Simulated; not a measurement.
Starting geometry of a relaxation: [Li(Me)]+ (intended: bonds Li1–C2, C2–H3, C2–H4, C2–H5), all coordinates scaled by 1.25.

```xyz
5

Li    -1.5618    -0.9130    -1.3187
C      0.1061     0.0620     0.0896
H      0.8350    -0.8618     0.7885
H     -0.4079     0.9068     1.0359
H      1.0285     0.8060    -0.5953
```
Charge +1, spin multiplicity 2.

Where does a relaxation with frozen-core CCSD(T)/def2-TZVP, unrestricted as run take it?

After 8 energy evaluations the energy has fallen by 269.3 kJ/mol and the intended bonds are there. Against the start: Newly counted as bonds: C2–H3 (1.37 → 1.09 Å), C2–H4 (1.37 → 1.09 Å), C2–H5 (1.37 → 1.09 Å). The end point (C3v): minimum.

Final geometry:
```xyz
5

Li    -1.3365    -0.7813    -1.1285
C      0.2638     0.1542     0.2228
H      0.6578    -0.7743     0.6271
H     -0.4091     0.7440     0.8395
H      0.8239     0.6574    -0.5608
```

At the end point <S²> of the reference = 0.76. Frozen core orbitals: 1, fewer than the noble-gas cores hold. Bonds are judged by distance (1.2 times the sum of covalent radii, 1.32 for bridging hydrogen, 1.5 where pieces are held stiffly; atoms across a flat four-ring of two O, N, S or halogen bridges, and doubly bridged s-block atoms, are not joined).
